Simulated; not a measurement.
Reactions of CH7BOSSi (`CSBO[SiH3]`).

Gas-phase electronic energies from the program, PBE0-D4/def2-TZVP geometries. CCSD(T)/CBS is the MP2 limit (def2-TZVPP, def2-QZVPP) plus CCSD(T) − MP2 in def2-TZVPP, frozen cores. This one scheme is used for every species. Functionals use def2-TZVPP. B3LYP here is the variant with VWN-RPA as its local correlation; programs differ in this. def2 core potentials past Kr. For Ge, Te outer-core shells are correlated without core-valence functions, which leaves a few kJ/mol of doubt a bond. Scalar relativity is left out up to krypton. One conformer a species, not always the lowest.

```tsv
reaction	CCSD(T)/CBS(def2) (eV)
`CSBO[SiH3]` + `[SiH3]OBS` → `[SiH3]OBO[SiH3]` + `CSBS`	-0.27
`CSBO[SiH3]` + `CC` → `CCBSC` + `O[SiH3]`	1.24
`CSBO[SiH3]` + `C=O` → `O=CBO[SiH3]` + CH₃SH	?
`CSBO[SiH3]` + `OCC(O)O` → `OCBO[SiH3]` + `CSC(O)O`	1.20
`CSBO[SiH3]` + `OC1=CC1` → `[SiH3]OC1=CC1` + `CSBO`	0.06
`CSBO[SiH3]` + `O[CH2][GeH3]` → `CS[BH][GeH3]` + `OCO[SiH3]`	1.44
`CSBO[SiH3]` + `[SiH3]OBCl` → `CSBCl` + `[SiH3]OBO[SiH3]`	?
`CSBO[SiH3]` + `CCC=O` → `O=CBO[SiH3]` + `CCSC`	?
`CSBO[SiH3]` + `ClC[TeH]` → `[SiH3][Te]CCl` + `CSBO`	0.30
`CSBO[SiH3]` + `[SiH3]P` → `[SiH3]P[SiH3]` + `CSBO`	0.62
```

Task: Fill in the missing values. (An estimate is asked.)

Result: Computed: `CSBO[SiH3]` + `C=O` → `O=CBO[SiH3]` + CH₃SH: +0.82 eV; `CSBO[SiH3]` + `[SiH3]OBCl` → `CSBCl` + `[SiH3]OBO[SiH3]`: -0.10 eV; `CSBO[SiH3]` + `CCC=O` → `O=CBO[SiH3]` + `CCSC`: +1.15 eV.

Largest T1 diagnostic: 0.015, for `C=O`.

Wall-clock times of runs on species here (4 to 14 atoms): PBE0-D4/def2-TZVPP single point (27 runs), 0.35 to 7 s each; MP2/def2-QZVPP single point (22 runs), 4.3 to 52 s each; PBE0-D4/def2-TZVP relaxation (27 runs), 2.7 s to 2.7 min each; PBE0-D4/def2-TZVP vibrational analysis (21 runs), 4 s to 3.9 min each. They ran on 2 to 4 threads of various AMD EPYC, Arm Neoverse and Intel Xeon processors (where recorded). Some hosts were shared, and the program was a development build.
